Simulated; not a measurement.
Nb+, configuration [Ar] 3d10 4s2 4p5 4d4 4f1 (not the ground configuration).

All-electron calculation, Dirac Kohn-Sham, exchange-only B88, spin-unpolarised, spherical densities, finite nucleus; open shells fill j = l - 1/2 first; Fermi nuclear charge, rms radius 4.324 fm. Program: a radial shooting solver on a logarithmic mesh with Libxc functionals.

Energy parts (hartree):
part                   energy
total             -3816.82268
kinetic            3952.85039
electron-nucleus  -9197.48804
Hartree            1544.67412
exchange           -116.85914

Orbitals (lengths in bohr, moments of r in powers of bohr; r(90%) holds 90 % of the orbital's charge):
orbital  occ.  eigenvalue (hartree)  r(90%)      <r^4>   <1/r>      <r>
1s1/2       2             -691.6228  0.0646  7.985e-06   42.40  0.03609
2s1/2       2             -97.22853   0.244   0.001491   9.626   0.1577
2p1/2       2             -89.29289   0.220  0.0009944   9.603   0.1346
2p3/2       4             -85.77014   0.226   0.001107   9.166   0.1391
3s1/2       2             -16.70049   0.656    0.07880   3.275   0.4431
3p1/2       2             -13.71169   0.664    0.08254   3.172   0.4386
3p3/2       4             -13.14094   0.680    0.09039   3.067   0.4491
3d3/2       4              -7.85807   0.691    0.09822   2.872   0.4308
3d5/2       6              -7.75178   0.696     0.1012   2.845   0.4343
4s1/2       2              -2.68564    1.67      3.383   1.188    1.148
4p1/2       2              -1.85054    1.87      5.256   1.069    1.261
4p3/2       3              -1.77014    1.91      5.771   1.040    1.291
4d3/2       4              -0.58005    2.87      29.55  0.7298    1.821
4d5/2       0              -0.57235    2.90      30.59  0.7230    1.837
5s1/2       0              -0.48816    4.46      170.7  0.4203    3.075
5p1/2       0              -0.32541    5.50      390.7  0.3444    3.735
5p3/2       0              -0.31668    5.62      425.2  0.3366    3.816
5d3/2       0              -0.14154    9.60       3561  0.1951    6.563
5d5/2       0              -0.14093    9.64       3620  0.1942    6.593
4f5/2       1              -0.07893    12.9      11590  0.1318    8.775
4f7/2       0              -0.07893    12.9      11590  0.1318    8.776

The highest occupied level is 4f5/2 at -2.148 eV. The configuration is held as typed, so some empty levels lie below it. The density falls to 0.001 e/bohr^3 at r = 3.83 bohr. Summed over all electrons, <r^2> = 119.4 bohr^2, which gives a Langevin (diamagnetic) susceptibility term of -94.6 x 10^-6 cm^3/mol.

Timing: the run behind this took 0.15 s (wall time) on one thread (processor not recorded).
